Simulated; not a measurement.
`C=C[CH2][Al]([Cl])[Cl]` + H–F → `[F][Al]([Cl])[Cl]` + propene at 400 K and 1 bar (ligand exchange at the Al–C bond).

Program: an electronic-structure code. Geometries: PBE0-D4/def2-TZVP. ΔE: electronic, gas phase. CCSD(T)/CBS is the MP2 limit (def2-TZVPP, def2-QZVPP) plus CCSD(T) − MP2 in def2-TZVPP, frozen cores. This one scheme is used for every species. One conformer a species, not always the lowest.

| species | CCSD(T)/CBS energy (Eh) | H − E (kJ/mol) | S (J/(mol·K)) |
| --- | --- | --- | --- |
| `C=C[CH2][Al]([Cl])[Cl]` | -1278.87133 | 229.5 | 420.2 |
| H–F | -100.39570 | 36.5 | 182.2 |
| `[F][Al]([Cl])[Cl]` | -1261.58534 | 38.1 | 331.7 |
| `C=CC` | -117.74610 | 229.7 | 285.2 |

H − E and S are ideal-gas, rigid-rotor, harmonic terms from PBE0-D4/def2-TZVP, for one conformer and one mirror image of each species. 1 Eh = 2625.50 kJ/mol, R = 8.31446 J/(mol·K).

**Question.** By hand: ΔE, ΔH, ΔS and ΔG.

**Answer.** ΔE = (-1261.58534) + (-117.74610) − (-1278.87133) − (-100.39570) = -0.06441 Eh = -169.1 kJ/mol. Δ(H − E) = 38.1 + 229.7 − 229.5 − 36.5 = 1.8, so ΔH = -167.3 kJ/mol. ΔS = 331.7 + 285.2 − 420.2 − 182.2 = 14.5 J/(mol·K). ΔG = -167.3 − 400 × (14.5)/1000 = -173.1 kJ/mol.

**Question.** By hand: the equilibrium constant, and the temperature at which ΔG would vanish if ΔH and ΔS stayed fixed.

**Answer.** log₁₀ K = −ΔG/(RT ln 10) = 22.6. ΔH and −TΔS have one sign here, so there is no such temperature.

The number of gas molecules stays the same, so ΔS is small and ΔH decides. A doubt of 5 kJ/mol in ΔE shifts log₁₀ K by 0.7 here. Other conformers and mirror images would add mixing entropy, several J/(mol·K) or more a flexible species. These are equilibria of isolated gas molecules and say nothing of rates. Largest T1 diagnostic: 0.010 (customary marks: 0.02 for closed shells, 0.045 for open ones).

Wall-clock times of runs on species here (2 to 11 atoms): PBE0-D4/def2-TZVPP single point (4 runs), 0.15 to 8.5 s each; CCSD(T)/def2-TZVPP single point (4 runs), 0.25 s to 5.8 min each; CCSD(T)/def2-QZVPP single point (2 runs), 0.75 to 16 s each; PBE0-D4/def2-TZVP relaxation (4 runs), 0.76 to 80 s each; PBE0-D4/def2-TZVP vibrational analysis (4 runs), 1.2 s to 5 min each; MP2/def2-QZVPP single point (2 runs), 7.5 to 52 s each. They ran on 2 to 4 threads of Arm Neoverse V1 or Intel Xeon 6975P-C (where recorded). Some hosts were shared, so the times are rough. The program was a development build.
